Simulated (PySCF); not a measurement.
**Diatomics of At with group 15**

CCSD(T) with double-zeta basis sets in PySCF, for the lowest determinant that a PBE0 search found; no spin–orbit coupling. De refers to high-spin ground-configuration atoms.

| M | basis | reference, frozen orbitals | state (unpaired electrons) | Re (Å) | ωe (cm⁻¹) | De (eV) |
| --- | --- | --- | --- | --- | --- | --- |
| N | def2-SVP | ROHF, 5 | triplet (π ↑↑) | 2.185 | 458 | 0.94 |
| P | def2-SVP | UHF, 9 | triplet (π ↑↑) | 2.556 | 306 | 1.54 |
| Sb | def2-SVP | UHF, 8 | triplet (π ↑↑) | 2.848 | 169 | 1.59 |
| Bi | def2-SVP | UHF, 8 | triplet (π ↑↑) | 2.937 | 140 | 1.57 |

Question: By what factor does the well depth vary along the series?

Answer: At CCSD(T) it runs from 0.94 eV (AtN) to 1.59 eV (SbAt), a factor of 1.69.

Down a group the atoms grow and get heavier, so bonds lengthen and wavenumbers fall; this series shows no clear exception.

Correlated steps freeze the inner cores (5 to 9 orbitals); shallow outer-core shells are correlated. UHF and ROHF references stand side by side, which adds small steps between rows. Correlated levels converge slowly with the basis: in double zeta they bind strong bonds too weakly, by up to about 1 eV, and carry superposition errors of some tenths. Spin–orbit coupling is left out, which matters for elements this heavy, above all for dissociation energies. States were picked by a PBE0 search and need not be the measured ground states.
